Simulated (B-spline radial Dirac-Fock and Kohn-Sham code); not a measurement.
The L3-M45M45 Auger spectrum of Bk⁷⁺

System: the Bk⁷⁺ ion, configuration [Rn] 5f4.

Method: ΔSCF Dirac-Fock with Breit, self-energy and vacuum polarisation, finite nucleus, configuration average. Computed with a radial atomic solver. The two-hole levels come from diagonalising the Coulomb interaction among the jj configurations; intensities are independent-particle Coulomb rates. Kinetic energies are from the vacuum level. No correlation. Open outer shells are spectators and are not coupled to the holes.

```tsv
kinetic energy (eV)	J	leading jj holes (weight)	leading LS term (weight)	intensity (%)
10456.3	0	M4M4 (1.00)	³P0 (0.55)	0.5
10488.7	2	M4M4 (1.00)	³F2 (0.64)	2.7
10702.9	4	M4M5 (1.00)	¹G4 (0.83)	47.2
10704.0	1	M4M5 (1.00)	³P1 (1.00)	0.5
10710.2	2	M4M5 (1.00)	³P2 (0.51)	6.1
10723.4	3	M4M5 (1.00)	³F3 (1.00)	8.0
10907.4	0	M5M5 (1.00)	¹S0 (0.55)	1.5
10935.1	2	M5M5 (1.00)	¹D2 (0.49)	7.8
10946.7	4	M5M5 (1.00)	³F4 (0.83)	25.8
```

The strongest line, by its leading LS label ¹G4, lies at 10702.9 eV. The mean weight of the leading component is 1.00 in jj and 0.71 in LS coupling, so jj labels describe these levels better.

Run: 54 s of CPU time on 1 thread of Neoverse-V2 (shared host), peak memory 0.62 GiB.
